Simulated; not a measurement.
Isoelectronic series with 10 electrons, each ion in its NIST ground configuration. All-electron calculation, Dirac Kohn-Sham, PBE, spin-unpolarised, spherical densities, point nucleus. Program: a radial shooting solver on a logarithmic mesh with Libxc functionals. Total energies (hartree) and mean radii <r> (bohr) (* marks an orbital that is empty in some or all of the ions):

| ion | configuration | E (hartree) | 3p3/2* | 3p1/2* | 3s1/2* | 2p3/2 | 2p1/2 |
|---|---|---|---|---|---|---|---|
| Pd36+ | [Ne] | -3941.76504 | 0.3147 | 0.3080 | 0.3241 | 0.1192 | 0.1145 |
| Xe44+ | [Ne] | -5567.11437 | 0.2603 | 0.2525 | 0.2671 | 0.09958 | 0.09411 |
| Sm52+ | [Ne] | -7509.5803 | 0.2216 | 0.2125 | 0.2258 | 0.08537 | 0.07909 |
| Yb60+ | [Ne] | -9795.3294 | 0.1925 | 0.1822 | 0.1943 | 0.07458 | 0.06744 |
| Pt68+ | [Ne] | -12459.5275 | 0.1698 | 0.1581 | 0.1692 | 0.06609 | 0.05803 |
| Rn76+ | [Ne] | -15550.4478 | 0.1515 | 0.1384 | 0.1486 | 0.05923 | 0.05018 |
| Pu84+ | [Ne] | -19136.6294 | 0.1365 | 0.1217 | 0.1311 | 0.05354 | 0.04343 |
| No92+ | [Ne] | -23320.3872 | 0.1239 | 0.1072 | 0.1160 | 0.04876 | 0.03746 |
| Ds100+ | [Ne] | -28266.3223 | 0.1132 | 0.09428 | 0.1025 | 0.04467 | 0.03202 |

Time and hardware: 9 timed runs behind this took 0.04 to 0.06 s of wall time each (median 0.04 s), on one thread (processor not recorded).
